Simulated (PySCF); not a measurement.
PySCF calculation with coordinates at the GFN2-xTB level and GIAO PBE0/pcSseg-1 shieldings; rapidly exchanging positions averaged, no solvent, non-relativistic, single conformer.

δ = σ(ref) − σ, references computed at the same level: 1H (σref 31.72), 13C (σref 186.93) vs TMS. Shifts are as computed. Against solution values, carbons near 30 ppm lie about +3 ppm off and those near 130 ppm about +5 ppm. Of 1211 compounds with measured shifts, 218 miss one by over three times the rms of a fit or turn the order of signals round; such compounds aren't used in these exercises. OH and NH positions are gas-phase values without hydrogen bonding to other molecules.

(1) Order these molecules by the shift of their most shielded carbon, lowest δ first.
A. Fc1cn[nH]c1
B. Fc1cccc(F)p1
C. C#Cc1cnncc1OC
D. C=C/C(CC(C)(C)C)=N/N

(2) Order these molecules by the shift of their most deshielded carbon-bound hydrogen, lowest δ first.
A. C=C/C(CC(C)(C)C)=N/N
B. C#Cc1cnncc1OC
C. Fc1cccc(F)p1

(3) How many 13C and 1H signals does each give (equivalence by symmetry and fast rotation, but not about amide C–N or C=N bonds)? `Fc1cn[nH]c1`, `C=C/C(CC(C)(C)C)=N/N`, `C#Cc1cnncc1OC`, `Fc1cccc(F)p1`

## Answers

(1) D (33.2 ppm, methyl carbon), C (56.3 ppm, methyl carbon bonded to O), A (117.4 ppm, aromatic CH next to a ring nitrogen), B (123.9 ppm, aromatic CH).

(2) A (6.77 ppm, hydrogen on an alkene CH), C (7.83 ppm, hydrogen on an aromatic CH), B (9.35 ppm, hydrogen on an aromatic CH next to a ring nitrogen).

(3) Fc1cn[nH]c1: 3 C, 3 H; C=C/C(CC(C)(C)C)=N/N: 6 C, 6 H; C#Cc1cnncc1OC: 7 C, 4 H; Fc1cccc(F)p1: 3 C, 2 H.

Timing: 4 timed runs behind this (PBE0/pcSseg-1 NMR shielding; inputs of 9 to 26 atoms) needed 12 s to 1.9 min of wall time each, on one thread of Arm Neoverse V1 or Arm Neoverse V2 (where recorded). Some hosts were shared, so the times are rough.
